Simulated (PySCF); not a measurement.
Compound: C6H6ClSi (doublet state).
Atom-mapped SMILES: `[SiH2:1][c:2]1[cH:3][cH:4][c:5]([Cl:6])[cH:7][cH:8]1` (hydrogens: H9, H10 on Si1; H11 on C3; H12 on C4; H13 on C7; H14 on C8)

Geometry (GFN2-xTB, Å), atoms numbered from 1 in this order:
```
atom  x, y, z in Å
Si1    2.6672    0.0116   -0.1706
C2     0.8381    0.0037   -0.0565
C3     0.1073    1.2004    0.0677
C4    -1.2653    1.1990    0.1614
C5    -1.9525   -0.0087    0.1332
Cl6   -3.6802   -0.0191    0.2458
C7    -1.2641   -1.2101    0.0147
C8     0.1083   -1.1998   -0.0781
H9     3.3945    1.2634   -0.1730
H10    3.3927   -1.2292   -0.3404
H11    0.6365    2.1423    0.0902
H12   -1.8112    2.1252    0.2567
H13   -1.8092   -2.1414   -0.0038
H14    0.6370   -2.1378   -0.1696
```

Theory: UKS B3LYP, pcH-1 on C Cl H Si, non-relativistic, mean-field spin-orbit, GIAO in PySCF 2.14.0. Isolated species at its GFN2-xTB geometry, gas phase. GFN2-xTB frequencies show an imaginary mode (24i cm⁻¹), so this geometry is no minimum at that level. Couplings are sensitive to structure, and on GFN2-xTB geometries they can be far from those on DFT ones, by a factor of two or more for some ions and for spin on atoms past the first row. No stability test was run, so a lower SCF solution isn't excluded.

The largest Mulliken spin populations are on Si1 (+0.97), C5 (+0.13), C3 (+0.12) and C8 (+0.12). Si1 is the only atom above +0.15. The positive populations add up to 1.35 and the negative ones to -0.35, together 2S = 1. The angles at Si1 add up to 359.9°, so it is planar; its axial dipolar tensor and the negative couplings of its protons fit spin in a p orbital normal to that plane.

Find Q in a(H) = Q·ρ(C) for the protons on the planar carbons that carry spin.

```json
{"H": "H11", "C": "C3", "ρ(C)": "+0.115", "a(H) (G)": "-2.88", "a/ρ (G)": "-24.9"}
{"H": "H14", "C": "C8", "ρ(C)": "+0.115", "a(H) (G)": "-2.87", "a/ρ (G)": "-24.9"}
```

These protons share one ρ (within 0.01), so their mean ratio, Q = -24.9 G, is no test of linearity.

Couplings in gauss use g_iso = 2.0040.

Hardware: one thread, AMD EPYC 9B45 (x86_64) (shared host). Cost: 44 s (with the writing of density and orbital grids), 0.97 GiB resident at most.
